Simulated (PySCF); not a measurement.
Several molecules and their computed UV-vis stick spectra, shuffled. Computed, not measured: TDDFT B3LYP/def2-SVPD, vertical, gas phase, core orbitals frozen in the response in PySCF. Geometries: PBE0-D3(BJ)/def2-SVP; one conformer of each isolated species. Triplets are in the Tamm–Dancoff approximation. Atoms past krypton carry core potentials; spin–orbit coupling is left out.

A. `Fc1ccncc1`
B. `BNc1cccc(F)c1`
C. `[H][Zr+]1234([H])([H])<-[cH]5[cH]->1[cH]->2[cH-]->3[cH]->45`
D. `C=N/C=C(/F)OC(F)(F)F`
E. `N#CSC#N`

Lowest singlet levels (six at most, fewer where fewer were computed) with oscillator strengths:

1. 4.91 eV (f 0.009); 4.95 eV (f 0.231); 5.88 eV (f 0.275); 6.02 eV (f 0.002); 6.21 eV (f 0.148); 6.57 eV (f 0.000)
2. 5.01 eV (f 0.000); 5.07 eV (f 0.003); 5.62 eV (f 0.006); 6.30 eV (f 0.009); 7.11 eV (f 0.436); 7.19 eV (f 0.107); T1 4.32 eV
3. 4.08 eV (f 0.000); 4.22 eV (f 0.012 summed over 2 states); 4.37 eV (f 0.005 summed over 2 states); 4.51 eV (f 0.028); 4.61 eV (f 0.000); 4.71 eV (f 0.024); T1 3.76 eV
4. 4.49 eV (f 0.001); 5.52 eV (f 0.502); 6.79 eV (f 0.001); 6.96 eV (f 0.001); 7.16 eV (f 0.127); 7.24 eV (f 0.051)
5. 5.13 eV (f 0.000); 5.42 eV (f 0.002); 6.59 eV (f 0.025); 6.64 eV (f 0.000); 7.20 eV (f 0.001); 7.37 eV (f 0.000); T1 4.74 eV

Problem. Which spectrum belongs to which structure?

Solution. 1 = B, 2 = A, 3 = C, 4 = D, 5 = E.
- A: S1 at 5.01 eV, HOMO→LUMO (100%); Löwdin shares by element: HOMO nitrogen 63%, carbon 25% or more; LUMO (one of a set within 0.03 eV) carbon 75% or more (atoms not listed hold the other 25%); HOMO -7.48 and LUMO -1.09 eV; point group C2v, 1 of its 6 listed states under f = 0.0005.
- B: S1 at 4.91 eV, HOMO→LUMO+1 (54%), HOMO-1→LUMO (39%); Löwdin shares by element: HOMO carbon 50% or more, nitrogen 17% (atoms not listed hold the other 34%); LUMO boron 30%, carbon 21% or more, nitrogen 11% (atoms not listed hold the other 38%); HOMO -6.63 and LUMO -1.24 eV; point group Cs, 1 of its 6 listed states under f = 0.0005.
- C: S1 at 4.08 eV, HOMO-1→LUMO (53%), HOMO→LUMO+1 (41%); for S1 the Löwdin share of zirconium is 47% in HOMO-1 and 68% in LUMO; HOMO -7.46 and LUMO -1.93 eV.
- D: S1 at 4.49 eV, HOMO-1→LUMO (99%); Löwdin shares by element: HOMO carbon 65% or more, nitrogen 12% (atoms not listed hold the other 23%); LUMO carbon 57% or more, nitrogen 21% (atoms not listed hold the other 21%); HOMO -7.32 and LUMO -1.87 eV.
- E: S1 at 5.13 eV, HOMO→LUMO (99%); Löwdin shares by element: HOMO sulfur 41%, nitrogen 34%, carbon 12% or more; LUMO sulfur 45%, carbon 34%, nitrogen 10% or more; HOMO -8.76 and LUMO -2.20 eV; point group C2v, 3 of its 6 listed states under f = 0.0005.
A and B have S1 within 0.10 eV of each other; their strongest listed levels stand at 7.11 eV (f 0.436) and 5.88 eV (f 0.275).
A and E have S1 within 0.13 eV of each other; their strongest listed levels stand at 7.11 eV (f 0.436) and 6.59 eV (f 0.025).

Cost: 5 timed runs behind this (TDDFT B3LYP/def2-SVPD; inputs of 5 to 16 atoms) took 22 s to 3.3 min of wall time each (median 2.2 min), on one thread of Intel Xeon 6975P-C or Intel Xeon Platinum 8375C (where recorded). Some hosts were shared, so the times are rough.
